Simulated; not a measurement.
Species: Br V. Configuration: [Ar] 3d9.75 4s2 4p1 5p0.25 (fractional occupations, a model configuration). Method: Dirac Kohn-Sham, BLYP, spin-unpolarised, spherical densities, point nucleus; open shells fill j = l - 1/2 first; computed with a radial shooting solver on a logarithmic mesh with Libxc functionals.

Unscreened Slater integrals over Kohn-Sham orbitals (eV). Large and small components are both included. Empty in this configuration: 4p3/2.

| integral | value |
|---|---|
| F0(5p1/2,5p1/2) | 6.8752 |
| F0(5p1/2,4p1/2) | 8.5380 |
| G0(5p1/2,4p1/2) | 0.62435 |
| F0(5p1/2,4s1/2) | 8.6872 |
| G1(5p1/2,4s1/2) | 0.94845 |
| F0(5p1/2,3d5/2) | 9.5469 |
| G3(5p1/2,3d5/2) | 0.36189 |
| F0(5p1/2,4p3/2) | 8.5166 |
| G2(5p1/2,4p3/2) | 0.84314 |
| F0(4p1/2,4p1/2) | 14.820 |
| F0(4p1/2,4s1/2) | 15.560 |
| G1(4p1/2,4s1/2) | 10.596 |
| F0(4p1/2,3d5/2) | 19.024 |
| G3(4p1/2,3d5/2) | 1.4588 |
| F0(4p1/2,4p3/2) | 14.715 |
| G2(4p1/2,4p3/2) | 7.8265 |
| F0(4s1/2,4s1/2) | 16.448 |
| F0(4s1/2,3d5/2) | 20.792 |
| G2(4s1/2,3d5/2) | 1.9434 |
| F0(4s1/2,4p3/2) | 15.433 |
| G1(4s1/2,4p3/2) | 10.435 |
| F0(3d5/2,3d5/2) | 42.831 |
| F2(3d5/2,3d5/2) | 20.547 |
| F4(3d5/2,3d5/2) | 12.934 |
| F0(3d5/2,4p3/2) | 18.786 |
| F2(3d5/2,4p3/2) | 4.3456 |
| G1(3d5/2,4p3/2) | 1.5122 |
| G3(3d5/2,4p3/2) | 1.4131 |
| F0(4p3/2,4p3/2) | 14.612 |
| F2(4p3/2,4p3/2) | 7.7795 |

Time and hardware: the calculation behind this took 0.15 s (wall time) on one thread of Arm Neoverse N1. The host was shared with other jobs.
